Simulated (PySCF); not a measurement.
## Static response to an electric field

Compound: Au(phosphinine)F, C5H5AuFP (singlet state).
Structure used (PBE0-D3(BJ)/def2-SVP), in Å, numbered top down from 1:
```xyz
13
C5H5AuFP angstrom
Au     1.4032    0.9948   -2.8807
P      0.5049    0.3315   -0.9939
C     -0.8338    1.0444   -0.1938
C     -1.3346    0.5401    1.0025
C     -0.8068   -0.5748    1.6572
C      0.2833   -1.3007    1.1726
C      0.9580   -0.9946   -0.0056
H     -1.2950    1.9223   -0.6534
H     -2.1912    1.0481    1.4540
H     -1.2695   -0.8952    2.5930
H      0.6294   -2.1618    1.7520
H      1.8048   -1.6070   -0.3257
F      2.1779    1.6009   -4.5560
```

Level: CAM-B3LYP/def2-SVPD (PySCF), static field, nuclei fixed, core orbitals frozen in the response. The polarisability tensor in these axes (au):

```
x   101.85  -6.24 -34.18
y    -6.24  98.13 -27.59
z   -34.18 -27.59 142.01
```

Q: What are the eigenvalues, a third of the trace, and Δα (Δα² = ½Σ(αi − αj)² over the three pairs)?

A: Principal values 67.97, 105.85 and 168.18 au; mean 114.00 au = 16.89 Å³ = 18.80 × 10⁻⁴⁰ C²·m²/J; Δα = 87.64 au (77 % of the mean).

Q: What is the dipole moment, and where does it point?

A: (-3.74, -2.78, 7.87) D, 9.14 D in size, pointing from the negative to the positive side. Measured along this direction, the outermost atoms are F13 at the negative end and H10 at the positive end.

Q: In a dilute gas of rigid molecules at 500 K, how does the orientational term μ²/3kT compare with the electronic polarisability?

A: In Gaussian units μ²/3kT = 403.70 Å³ against 16.89 Å³, a ratio of 23.90; the Debye molar polarisation (4π/3)N_A(α + μ²/3kT) is 1061.0 cm³/mol, leaving out the vibrational part.

Q: Find the Langevin capture rate constant for H3O+ (19.018 u) meeting this molecule (311.978 u), k = 2.342 × 10⁻⁹ cm³/s × √(α in Å³ / reduced mass in u).

A: The reduced mass is 17.93 u, so k = 2.27 × 10⁻⁹ cm³/s. The formula leaves out the permanent dipole, which adds to the capture rate.

Q: What molar refraction does this α imply?

A: Lorentz–Lorenz: R = (4π/3)N_A α = 2.5225 cm³/(mol·Å³) × 16.89 Å³ = 42.6 cm³/mol, in the limit of long wavelengths.

Q: Rayleigh depolarisation ratio (linearly polarised light, static tensor)?

A: ρ = 3Δα²/(45ᾱ² + 4Δα²) = 23043.4/(584809 + 30724.6) = 0.0374.

Q: Sum over states: ᾱ = Σ f/ω², ω in Eh. What share falls to these 10 lowest TDDFT singlets (eV, f)? 4.80, 0.0143; 4.82, 0.2901; 4.87, 0.0220; 5.27, 0.0000; 5.86, 0.0149; 5.89, 0.0032; 6.07, 0.0174; 6.09, 0.0019; 6.10, 0.1308; 6.13, 0.0001.

A: They add up to 13.78 au, 12.1 % of the 114.00 au; the largest single term is 9.26 au, from the state at 4.82 eV. Terms in order: 0.46, 9.26, 0.69, 0.00, 0.32, 0.07, 0.35, 0.04, 2.60, 0.00 au. Higher excitations give the rest. The strengths listed sum to 0.495.

Isolated species at its PBE0-D3(BJ)/def2-SVP geometry, gas phase. Atoms past krypton carry effective core potentials; spin–orbit coupling is left out.

These values come from a run that also computed excited states and ΔSCF ions. Time: 3.8 min of wall time (with the writing of density and orbital grids); peak memory 1.4 GiB. Hardware: one thread, Arm Neoverse V2 (aarch64), no GPU, on a shared host.
